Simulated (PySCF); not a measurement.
Species: `C[CH2][Ga]([CH2]C)([CH2]C)<-[c-]1n(C)cc[n+]1C` (Ga(IMe)Et3). The columns A, B, C and D hold Mulliken, IAO, Hirshfeld and ESP-fitted charges (e) of one PBE0/pcSseg-1 (pcSseg-2 on Ga) density (PySCF), in a shuffled order. Coordinates in Å (PBE0-D3(BJ)/def2-SVP); the density's dipole moment is (0.41, -0.06, 7.21) D.

```json
{"atom": "Ga1", "x": "0.024", "y": "-0.213", "z": "-0.885", "A": "+0.175", "B": "+0.582", "C": "+0.311", "D": "+0.371"}
{"atom": "C2", "x": "0.106", "y": "-0.105", "z": "1.234", "A": "-0.202", "B": "-0.016", "C": "+0.012", "D": "+0.457"}
{"atom": "N3", "x": "1.034", "y": "-0.667", "z": "2.042", "A": "+0.260", "B": "-0.036", "C": "+0.008", "D": "-0.651"}
{"atom": "C4", "x": "2.192", "y": "-1.403", "z": "1.581", "A": "-0.403", "B": "-0.297", "C": "-0.041", "D": "-0.051"}
{"atom": "C5", "x": "0.744", "y": "-0.444", "z": "3.370", "A": "-0.268", "B": "-0.114", "C": "-0.021", "D": "+0.095"}
{"atom": "C6", "x": "-0.409", "y": "0.273", "z": "3.397", "A": "-0.360", "B": "-0.117", "C": "-0.022", "D": "+0.088"}
{"atom": "N7", "x": "-0.778", "y": "0.465", "z": "2.084", "A": "+0.386", "B": "-0.033", "C": "+0.011", "D": "-0.639"}
{"atom": "C8", "x": "-1.993", "y": "1.143", "z": "1.684", "A": "-0.494", "B": "-0.300", "C": "-0.044", "D": "-0.073"}
{"atom": "H9", "x": "3.054", "y": "-0.735", "z": "1.445", "A": "+0.144", "B": "+0.162", "C": "+0.059", "D": "+0.146"}
{"atom": "H10", "x": "2.443", "y": "-2.180", "z": "2.316", "A": "+0.151", "B": "+0.154", "C": "+0.058", "D": "+0.129"}
{"atom": "H11", "x": "1.961", "y": "-1.873", "z": "0.620", "A": "+0.169", "B": "+0.181", "C": "+0.064", "D": "+0.177"}
{"atom": "H12", "x": "1.372", "y": "-0.813", "z": "4.177", "A": "+0.228", "B": "+0.175", "C": "+0.072", "D": "+0.119"}
{"atom": "H13", "x": "-0.993", "y": "0.652", "z": "4.231", "A": "+0.246", "B": "+0.175", "C": "+0.073", "D": "+0.116"}
{"atom": "H14", "x": "-2.008", "y": "1.210", "z": "0.592", "A": "+0.246", "B": "+0.184", "C": "+0.059", "D": "+0.184"}
{"atom": "H15", "x": "-2.872", "y": "0.577", "z": "2.023", "A": "+0.149", "B": "+0.157", "C": "+0.056", "D": "+0.141"}
{"atom": "H16", "x": "-2.020", "y": "2.155", "z": "2.112", "A": "+0.161", "B": "+0.155", "C": "+0.057", "D": "+0.136"}
{"atom": "C17", "x": "1.936", "y": "-0.296", "z": "-1.544", "A": "-0.008", "B": "-0.533", "C": "-0.208", "D": "-0.555"}
{"atom": "C18", "x": "2.049", "y": "0.125", "z": "-3.007", "A": "-0.378", "B": "-0.386", "C": "-0.125", "D": "-0.255"}
{"atom": "H19", "x": "2.341", "y": "-1.319", "z": "-1.432", "A": "-0.025", "B": "+0.107", "C": "+0.008", "D": "+0.116"}
{"atom": "H20", "x": "2.584", "y": "0.351", "z": "-0.925", "A": "-0.013", "B": "+0.109", "C": "+0.006", "D": "+0.116"}
{"atom": "H21", "x": "3.079", "y": "0.058", "z": "-3.401", "A": "+0.069", "B": "+0.120", "C": "+0.024", "D": "+0.101"}
{"atom": "H22", "x": "1.418", "y": "-0.501", "z": "-3.661", "A": "+0.088", "B": "+0.123", "C": "+0.031", "D": "+0.115"}
{"atom": "H23", "x": "1.716", "y": "1.165", "z": "-3.158", "A": "+0.101", "B": "+0.123", "C": "+0.031", "D": "+0.116"}
{"atom": "C24", "x": "-0.831", "y": "1.499", "z": "-1.536", "A": "-0.064", "B": "-0.541", "C": "-0.205", "D": "-0.567"}
{"atom": "C25", "x": "-0.152", "y": "2.770", "z": "-1.035", "A": "-0.342", "B": "-0.386", "C": "-0.128", "D": "-0.254"}
{"atom": "H26", "x": "-1.921", "y": "1.541", "z": "-1.355", "A": "-0.024", "B": "+0.105", "C": "+0.009", "D": "+0.114"}
{"atom": "H27", "x": "-0.745", "y": "1.450", "z": "-2.637", "A": "+0.013", "B": "+0.130", "C": "+0.019", "D": "+0.127"}
{"atom": "H28", "x": "-0.572", "y": "3.697", "z": "-1.467", "A": "+0.076", "B": "+0.121", "C": "+0.024", "D": "+0.104"}
{"atom": "H29", "x": "-0.218", "y": "2.874", "z": "0.062", "A": "+0.034", "B": "+0.107", "C": "+0.018", "D": "+0.090"}
{"atom": "H30", "x": "0.925", "y": "2.767", "z": "-1.274", "A": "+0.091", "B": "+0.126", "C": "+0.032", "D": "+0.120"}
{"atom": "C31", "x": "-1.063", "y": "-1.888", "z": "-1.156", "A": "-0.095", "B": "-0.539", "C": "-0.210", "D": "-0.526"}
{"atom": "C32", "x": "-2.439", "y": "-1.874", "z": "-0.499", "A": "-0.194", "B": "-0.386", "C": "-0.130", "D": "-0.269"}
{"atom": "H33", "x": "-0.485", "y": "-2.760", "z": "-0.800", "A": "-0.017", "B": "+0.113", "C": "+0.008", "D": "+0.124"}
{"atom": "H34", "x": "-1.171", "y": "-2.038", "z": "-2.246", "A": "+0.007", "B": "+0.125", "C": "+0.016", "D": "+0.125"}
{"atom": "H35", "x": "-3.033", "y": "-2.784", "z": "-0.698", "A": "+0.039", "B": "+0.122", "C": "+0.025", "D": "+0.104"}
{"atom": "H36", "x": "-2.365", "y": "-1.784", "z": "0.600", "A": "+0.028", "B": "+0.108", "C": "+0.017", "D": "+0.099"}
{"atom": "H37", "x": "-3.046", "y": "-1.019", "z": "-0.844", "A": "+0.024", "B": "+0.119", "C": "+0.028", "D": "+0.110"}
```

Q: Which column most likely holds the ESP-fitted charges?

A: A. Σ q r misses the density's dipole by 0.04 D (A), 0.34 D (C), 1.04 D (B), 1.96 D (D). Charges fitted to the outside potential are the only set here that is tied to the molecule's multipoles.

Q: And the Hirshfeld charges?

A: C. The mean sizes are 0.061 e (C), 0.156 e (A), 0.199 e (B), 0.208 e (D), and Hirshfeld charges are commonly the smallest of these schemes.

As computed, A = ESP-fitted, B = IAO, C = Hirshfeld, D = Mulliken. Hydrogens on carbon: ESP-fitted -0.02 to +0.25, IAO +0.10 to +0.18, Hirshfeld +0.01 to +0.07, Mulliken +0.09 to +0.18 e.

The Mulliken scheme counts on each atom the diagonal of the density matrix times the overlap matrix over that atom's basis functions. The ESP scheme is a least-squares fit of atom-centred charges to the potential on four shells outside the van der Waals surface, with the total charge fixed.

One conformer (not necessarily the lowest) at the PBE0-D3(BJ)/def2-SVP geometry, without solvent, vibrations or thermal averaging. The calculation is non-relativistic, for gallium too.

The run behind these numbers computed NMR shieldings as well. Hardware: Intel Xeon 6975P-C, 2 threads, no GPU (shared host). Cost: 2.2 min wall, 4.9 min CPU (grids of density and orbitals included), 3.5 GiB resident at most.
